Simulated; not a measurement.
Ideal-gas functions of C₂H₄OSeSi (`O=C([SiH3])C=[Se]`) at 800 K and 1 bar, from a frequency run at PBE0-D4/def2-TZVP.

Molar mass 151.1 g/mol, point group Cs (symmetry number 1), electronic degeneracy 1, moments of inertia 115.095, 361.253, 470.364 u Å². Harmonic wavenumbers (cm⁻¹, unscaled): 63, 117, 154, 344, 358, 374, 541, 634, 638, 850, 887, 920, 948, 948, 1155, 1263, 1726, 2236, 2249, 2254, 3141.

Use S(trans) = R[1.5 ln M + 2.5 ln T − 1.1517]; rotational temperatures θ = 24.2544 K / I; S(rot) = R[ln(√π/σ · √(T³/θAθBθC)) + 1.5]; for each mode x = 1.438777 ν̃/T, S = R[x/(eˣ − 1) − ln(1 − e⁻ˣ)] and H = RT x/(eˣ − 1); 1 cm⁻¹ = 0.0119627 kJ/mol; R = 8.31446 J/(mol·K).

By hand: the entropy, in J/(mol·K).

Translation 192.0. Rotation: θ = 0.2107, 0.0671, 0.0516 K, giving 130.6. Vibration, mode by mode: 26.43, 21.29, 19.02, 12.44, 12.12, 11.77, 8.86, 7.66, 7.61, 5.55, 5.26, 5.02, 4.82, 4.82, 3.59, 3.08, 1.59, 0.76, 0.75, 0.74, 0.20, in all 163.4. Electronic 0.0. Sum 486.0 J/(mol·K).

By hand: H − E and G − E in kJ/mol, counted from the electronic energy.

Zero-point energy ½ × 21800 × 0.0119627 = 130.4; thermal vibration 62.7; translation, rotation and pV give 4 RT = 26.6. H − E = 219.7 kJ/mol, and G − E = 219.7 − 800 × 486.0/1000 = -169.1 kJ/mol.

Vibration gives 34 % of the entropy, 47.7 J/(mol·K) of it from the modes under 150 cm⁻¹: soft modes count most, and the harmonic formula is weakest for them. The sum counts one conformer and one mirror image; others add a mixing term.

Wall times of runs on this molecule (9 atoms): PBE0-D4/def2-TZVP relaxation, 24 s; PBE0-D4/def2-TZVP vibrational analysis, 2.6 min. They ran on 4 threads of Arm Neoverse V1. The hosts were shared with other jobs. The program was a development build.
